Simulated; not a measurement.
Species: Rh I. Configuration: [Kr] 4d8 5s1.

Method: scalar-relativistic Kohn-Sham, r2SCAN, spin-unpolarised, spherical densities, finite nucleus; meta-GGA in the generalised Kohn-Sham scheme; Fermi nuclear charge, rms radius 4.4945 fm; computed with a radial shooting solver on a logarithmic mesh with Libxc functionals.

Energy parts (eV):
total: -130197.854
kinetic: 134841.310
electron-nucleus: -314261.371
Hartree: 53003.847
exchange-correlation: -3781.639

Orbitals (lengths in bohr, moments of r in powers of bohr; <r^-3> diverges for s and p1/2; r(max) is where P^2 peaks; r(90%) holds 90 % of the orbital's charge):
orbital  occ.  eigenvalue (eV)  r(90%)   r(max)  <r^-3>
1s          2        -23085.69  0.0585  0.02118       -
2s          2        -3360.194   0.219   0.1197       -
2p          6        -3008.665   0.201  0.09578    3246
3s          2        -606.1393   0.574   0.3509       -
3p          6        -489.5538   0.587   0.3444   566.7
3d         10        -303.6365   0.588   0.2921   76.41
4s          2         -84.8251    1.43   0.8835       -
4p          6         -51.9556    1.61   0.9456   86.99
4d          8          -6.0674    2.60    1.145   6.267
5s          1          -4.2056    5.03    2.669       -

The highest occupied level is 5s at -4.206 eV. For comparison, the ionisation energy in NIST's Atomic Spectra Database is 7.459 eV (measured). In exact Kohn-Sham theory the highest level is minus the ionisation energy, but local and semilocal functionals leave it too shallow, through self-interaction and a potential that decays too fast; potentials with the right tail come closer. The density falls to 0.001 e/bohr^3 at r = 4.41 bohr. Summed over all electrons, <r^2> = 51.28 bohr^2, which gives a Langevin (diamagnetic) susceptibility term of -40.6 x 10^-6 cm^3/mol. The electron density at the nucleus is 1.237e+05 e/bohr^3 (large components only).

Beside tabulated values, note that spin-unpolarised runs miss the spin-polarisation part of the exchange energy of open shells.

The run behind this took 0.13 s of wall time on one thread (processor not recorded).
